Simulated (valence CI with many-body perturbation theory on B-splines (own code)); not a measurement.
# Mc LI: calculated level list

Method: valence CI with perturbative core correlation (CI+MBPT): five valence electrons over a frozen Dirac-Fock core [Kr] 4d10 4f14, radial functions for each j: 11 s, 11 p, 10 d, 8 f, 5 g, 2 h, with the one-electron correlation potential Σ1, the two-electron term Σ2, the three-electron term Σ3, Breit, model QED; selected CI, second order for the rest, scaled by the run's own slope (own B-spline code, finite nucleus).

The last digits are not significant, and no measured levels were compared; by estimate large intervals hold to a few tenths of a per cent, small ones and those within an open d or f shell to about a per cent. The list stops below the first excitations out of the core. The start configuration was taken from a lighter ion of the sequence.

Levels 1 to 6 of 6, with energies above the lowest level, (5s^2 5p1/2^2 5p3/2) J=3/2. "Leading %" is the weight of the configuration and term that name the level; weights of strongly mixed levels are sums over their largest components and can fall short. In the jj column 3d3/2^4 stands for four electrons in 3d with j = 3/2. Lifetimes count E1, E2, E3, M1 and M2 decay at the calculated energies, and are blank where another channel may lead or the interval is too uncertain; long ones can be off by a factor of two.

```csv
No.,Configuration,Term,J,E (cm⁻¹),Leading %,Leading jj,Lifetime
1,5s2 5p3,2P°,3/2,0,49,5s^2 5p1/2^2 5p3/2 (100 %),
2,5s2 5p2 5d,2D,3/2,1452100,43,5s^2 5p1/2^2 5d3/2 (100 %),15.1 ps
3,5s2 5p2 5d,2D,5/2,1928800,36,5s^2 5p1/2^2 5d5/2 (100 %),997 fs
4,5s2 5p3,4S°,3/2,2560500,55,5s^2 5p1/2 5p3/2^2 (100 %),3.47 ns
5,5s2 5p3,2D°,5/2,2596000,100,5s^2 5p1/2 5p3/2^2 (100 %),5.58 ns
6,5s2 5p3,2P°,1/2,2648400,100,5s^2 5p1/2 5p3/2^2 (100 %),3.95 ns
```

The ionisation energy to 5s2 5p2 3P_0 of the next ion comes out as 2198.7 eV. All 6 levels together are meant to be complete up to 3227600 cm⁻¹.

The run behind this took 61 s of wall time on one thread of AMD EPYC 9R45 (Zen 5). The host was shared with other jobs.
